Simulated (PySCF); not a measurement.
Field gradients from PBE0/pcSseg-1 densities (PySCF, non-relativistic) at GFN2-xTB geometries, isolated species, one conformer each; χzz is the principal value of largest magnitude, with Q(14N) = 0.02044 b, Q(33S) = −0.0678 b. GFN2-xTB bond lengths can be off by several hundredths of an ångström, more for odd bonds, and the gradients follow them. With a basis this small, the couplings can be 20 % off.

Task: These 14N couplings (χzz in MHz, η) are listed in rising order: (-6.938, 0.33); (-5.503, 0.03); (-5.187, 0.50); (-4.851, 0.72); (-3.806, 0.65); (-3.222, 0.35). Assign them to: N5 (pyridine-type nitrogen) in `[CH:1]#[C:2][CH2:3][n:4]1[n:5][cH:6][cH:7][c:8]1[S:9][CH3:10]`; N8 (cyano nitrogen) in `[CH3:1][N:2]([SiH3:3])[SiH2:4][Si@@H:5]([NH2:6])[C:7]#[N:8]`; the nitrile nitrogen of `C#Cc1cc([O-])sc1C#N`; the pyrrole-type nitrogen of `C#CCn1ccpc1F`; N3 (hydrazine nitrogen) in `[CH3:1][NH:2][NH:3][c:4]1[cH:5][cH:6][c:7]([Cl:8])[cH:9][cH:10]1`; N7 (pyridine-type nitrogen) in `[CH2:1]=[CH:2][n:3]1[cH:4][p:5][cH:6][n:7]1`.

Result: -6.938 MHz, η 0.33: N3 (hydrazine nitrogen) in `[CH3:1][NH:2][NH:3][c:4]1[cH:5][cH:6][c:7]([Cl:8])[cH:9][cH:10]1`; -5.503 MHz, η 0.03: N8 (cyano nitrogen) in `[CH3:1][N:2]([SiH3:3])[SiH2:4][Si@@H:5]([NH2:6])[C:7]#[N:8]`; -5.187 MHz, η 0.50: N7 (pyridine-type nitrogen) in `[CH2:1]=[CH:2][n:3]1[cH:4][p:5][cH:6][n:7]1`; -4.851 MHz, η 0.72: N5 (pyridine-type nitrogen) in `[CH:1]#[C:2][CH2:3][n:4]1[n:5][cH:6][cH:7][c:8]1[S:9][CH3:10]`; -3.806 MHz, η 0.65: the nitrile nitrogen of `C#Cc1cc([O-])sc1C#N`; -3.222 MHz, η 0.35: the pyrrole-type nitrogen of `C#CCn1ccpc1F`.

Task: These 33S couplings (χzz in MHz, η) are listed in rising order: (-31.39, 0.89); (33.96, 0.22); (46.39, 0.70); (49.11, 0.53). Assign them to: the sulfide sulfur of `N#CCC1SCCCS1`; the thiophene-type sulfur of `C#Cc1cc([O-])sc1C#N`; the sulfide sulfur of `C#CCn1nccc1SC`; S2 (sulfinyl sulfur) in `[CH3:1][S@@:2](=[O:3])[c:4]1[cH:5][cH:6][c:7]([C:8]#[N:9])[s:10]1`.

Result: -31.39 MHz, η 0.89: the thiophene-type sulfur of `C#Cc1cc([O-])sc1C#N`; 33.96 MHz, η 0.22: S2 (sulfinyl sulfur) in `[CH3:1][S@@:2](=[O:3])[c:4]1[cH:5][cH:6][c:7]([C:8]#[N:9])[s:10]1`; 46.39 MHz, η 0.70: the sulfide sulfur of `C#CCn1nccc1SC`; 49.11 MHz, η 0.53: the sulfide sulfur of `N#CCC1SCCCS1`.

All sites together:

```tsv
nucleus	site	Vzz (au)	η	χzz (MHz)
14N	N5 (pyridine-type nitrogen) in [CH:1]#[C:2][CH2:3][n:4]1[n:5][cH:6][cH:7][c:8]1[S:9][CH3:10]	-1.010	0.72	-4.851
14N	N8 (cyano nitrogen) in [CH3:1][N:2]([SiH3:3])[SiH2:4][Si@@H:5]([NH2:6])[C:7]#[N:8]	-1.146	0.03	-5.503
14N	the nitrile nitrogen of C#Cc1cc([O-])sc1C#N	-0.792	0.65	-3.806
14N	the pyrrole-type nitrogen of C#CCn1ccpc1F	-0.671	0.35	-3.222
14N	N3 (hydrazine nitrogen) in [CH3:1][NH:2][NH:3][c:4]1[cH:5][cH:6][c:7]([Cl:8])[cH:9][cH:10]1	-1.445	0.33	-6.938
14N	N7 (pyridine-type nitrogen) in [CH2:1]=[CH:2][n:3]1[cH:4][p:5][cH:6][n:7]1	-1.080	0.50	-5.187
33S	the sulfide sulfur of N#CCC1SCCCS1	-3.083	0.53	49.11
33S	the thiophene-type sulfur of C#Cc1cc([O-])sc1C#N	1.971	0.89	-31.39
33S	the sulfide sulfur of C#CCn1nccc1SC	-2.912	0.70	46.39
33S	S2 (sulfinyl sulfur) in [CH3:1][S@@:2](=[O:3])[c:4]1[cH:5][cH:6][c:7]([C:8]#[N:9])[s:10]1	-2.131	0.22	33.96
```

Time and hardware: 8 timed runs behind this (PBE0/pcSseg-1 NMR shielding; inputs of 12 to 19 atoms) took 15 s to 2.1 min of wall time each (median 54 s), on one thread of various AMD EPYC, Arm Neoverse and Intel Xeon processors (where recorded). Some hosts were shared with other jobs, which can slow a run.
